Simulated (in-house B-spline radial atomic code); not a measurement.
## The einsteinium ion Es⁺: [Rn] 5f11 7s1

Level of theory: Dirac-Kohn-Sham relativistic LDA, spherical fractional occupations, Fermi nucleus of rms radius 5.85048 fm; calculated with a radial B-spline atomic code at the basis-set limit.

Effective charges: Z_r = [3n² - l(l+1)]/(2<r>) from the radius, Z_e = n√(-2ε) from the energy, and Slater's rules. Values are occupation-weighted means over j. An effective charge above Z reflects the relativistic contraction of the inner shells.

| shell | electrons | ε (eV) | <r> (bohr) | Z_r | Z_e | Slater |
| --- | --- | --- | --- | --- | --- | --- |
| 1s | 2 | -137450 | 0.01227 | 122.22 | 100.51 | 98.70 |
| 2s | 2 | -26440 | 0.05058 | 118.62 | 88.17 | 94.85 |
| 2p | 6 | -21967 | 0.04793 | 104.32 | 80.36 | 94.85 |
| 3s | 2 | -6837.2 | 0.1321 | 102.22 | 67.25 | 87.75 |
| 3p | 6 | -5591.3 | 0.1367 | 91.44 | 60.82 | 87.75 |
| 3d | 10 | -4397.5 | 0.1264 | 83.05 | 53.93 | 77.85 |
| 4s | 2 | -1817.4 | 0.285 | 84.21 | 46.23 | 71.25 |
| 4p | 6 | -1403.9 | 0.3074 | 74.82 | 40.63 | 71.25 |
| 4d | 10 | -962.24 | 0.3204 | 65.53 | 33.64 | 59.85 |
| 4f | 14 | -545.13 | 0.3108 | 57.92 | 25.32 | 48.45 |
| 5s | 2 | -420.56 | 0.58 | 64.66 | 27.80 | 41.35 |
| 5p | 6 | -285.65 | 0.6516 | 56.02 | 22.91 | 41.35 |
| 5d | 10 | -137.5 | 0.76 | 45.39 | 15.89 | 27.85 |
| 6s | 2 | -64.232 | 1.285 | 42.03 | 13.04 | 11.90 |
| 6p | 6 | -32.954 | 1.623 | 32.66 | 9.34 | 11.90 |
| 5f | 11 | -11.504 | 1.159 | 27.18 | 4.60 | 17.50 |
| 7s | 1 | -9.7232 | 3.511 | 20.93 | 5.92 | 3.20 |

The least bound orbital is 7s1/2 at -9.723 eV, and it is also the most diffuse (<r> = 3.511 bohr).

Spin-orbit splittings of the orbital energies (j = l + 1/2 above j = l - 1/2 when positive): 2p 5454 eV, 3p 1283 eV, 3d 250.2 eV, 4p 347.1 eV, 4d 62.4 eV, 4f 17.3 eV, 5p 89.73 eV, 5d 13.38 eV, 6p 13.64 eV, 5f 1.795 eV.

For the 1s electron the small component carries 15 % of the norm, the zero-frequency Breit interaction raises the level by 655.8 eV, self-energy by 470.3 eV, and vacuum polarisation lowers it by 131.2 eV.

Run time: the calculation behind this needed 1.4 s (wall time) on one thread (processor not recorded).
